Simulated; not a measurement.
`Cl[SiH2][SiH]1CC1` + `O/C=C(\O)F` → `O/C=C(\O)[SiH2]Cl` + `F[SiH]1CC1`  (formal exchange of groups at the Si–Si bond)

Computed with an electronic-structure code on PBE0-D4/def2-TZVP structures; ΔE is electronic, products minus reactants. CCSD(T)/CBS adds triple-zeta CCSD(T) − MP2 to the extrapolated MP2 energy (def2 sets, frozen cores). Double bonds are as drawn, so ΔE can hold a change between cis and trans. DFT in def2-TZVPP. B3LYP here is the variant with VWN-RPA as its local correlation; programs differ in this. Each species was taken in one conformer, which may not be the lowest.

**Question.** Is it downhill or uphill in electronic energy at CCSD(T)/CBS, and by how much? (Estimate.)

**Answer.** The program gave: Downhill: ΔE = -206.7 kJ/mol.

**Question.** What do these levels give: ωB97X-V, PBE0, B3LYP, MP2/def2-TZVPP, SCS-MP2/def2-TZVPP, CCSD/def2-TZVPP, CCSD(T)/def2-TZVPP, HF/def2-QZVPP, MP2/def2-QZVPP, SCS-MP2/def2-QZVPP, HF/CBS(def2), CCSD/CBS(def2)? (Estimate.)

**Answer.** Computed: ωB97X-V -193.3, PBE0 -180.9, B3LYP -198.1, MP2/def2-TZVPP -212.1, SCS-MP2/def2-TZVPP -211.3, CCSD/def2-TZVPP -201.3, CCSD(T)/def2-TZVPP -198.7, HF/def2-QZVPP -215.0, MP2/def2-QZVPP -217.9, SCS-MP2/def2-QZVPP -217.3, HF/CBS(def2) -215.5, CCSD/CBS(def2) -209.4 kJ/mol.

Largest T1 diagnostic among the species: 0.012.

From PBE to PBE0 (25 % exact exchange), in def2-TZVPP and without D4, ΔE moves by −5.4 kJ/mol.

Wall times of runs on species here (8 to 12 atoms): PBE0-D4/def2-TZVPP single point (4 runs), 2.1 to 4.2 s each on 2 to 4 threads; PBE0-D4/def2-TZVP vibrational analysis (2 runs), 89 s to 2.2 min each on 2 threads. They ran on various Arm Neoverse and Intel Xeon processors. The hosts were shared, so the times are rough. The program was a development build.
